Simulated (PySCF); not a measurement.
C₂H₄BFO₂, SMILES O[C@@H]1COB1F.

Geometry optimised at PBE0-D3(BJ)/def2-SVP. The structure was generated by enumeration; whether it is a known compound was not checked. Other conformers were not sampled.

All values below come from PBE0-D3(BJ)/def2-SVP (PySCF 2.14.0).

No scaling factor is applied to the harmonic values.

Computed harmonic wavenumbers and intensities:
```tsv
mode	ν (cm⁻¹)	IR (km/mol)	moving atoms (share of kinetic energy)
1	149	7.7	O 40 %, H 29 %, F 15 %, C 14 %
2	175	39.3	H 43 %, O 29 %, F 15 %, C 10 %
3	227	71.1	H 50 %, O 29 %, F 13 %
4	345	7.4	C 23 %, O 21 %, F 19 %, B 19 %, H 18 %
5	459	4.3	C 30 %, O 27 %, H 23 %, F 12 %
6	620	1.4	F 30 %, O 28 %, C 27 %, B 9 %
7	652	11.0	B 45 %, O 24 %, F 16 %, H 12 %
8	795	13.5	C 29 %, O 26 %, H 21 %, B 16 %
9	909	16.3	H 42 %, C 39 %, O 11 %
10	990	56.0	C 48 %, O 30 %, H 19 %
11	1041	22.2	C 65 %, H 23 %, O 11 %
12	1127	58.1	H 77 %, C 15 %
13	1172	5.4	H 84 %
14	1184	177.9	H 27 %, O 27 %, B 26 %, C 16 %
15	1210	16.1	H 51 %, C 25 %, O 13 %, B 11 %
16	1289	11.4	H 57 %, C 34 %
17	1347	54.2	H 63 %, C 14 %, B 13 %, O 9 %
18	1434	24.8	H 50 %, C 25 %, B 15 %, O 10 %
19	1477	64.0	H 79 %, B 11 %
20	1555	357.7	B 60 %, H 16 %, F 10 %
21	3080	30.9	H 95 %
22	3089	8.2	H 92 %
23	3159	19.8	H 90 %, C 10 %
24	3899	48.8	H 94 %
```
